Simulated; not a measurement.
All-electron atom: Kr III in [Ar] 3d9 4s2 4p4 4f1 (not the ground configuration). Method: Dirac Kohn-Sham, PBE, spin-unpolarised, spherical densities, finite nucleus; open shells fill j = l - 1/2 first; Fermi nuclear charge, rms radius 4.1884 fm; computed with a radial shooting solver on a logarithmic mesh with Libxc functionals.

X-ray form factor f0, the Fourier transform of the density (f0(0) = 34):

sin(theta)/lambda (1/angstrom),f0 (electrons)
0.05,33.131
0.1,31.506
0.15,29.785
0.2,27.906
0.25,25.980
0.3,24.160
0.4,21.046
0.5,18.519
0.6,16.335
0.8,12.605
1,9.800
1.25,7.607
1.5,6.401
2,5.077

Time and hardware: the run behind this needed 0.13 s of wall time on one thread (processor not recorded).
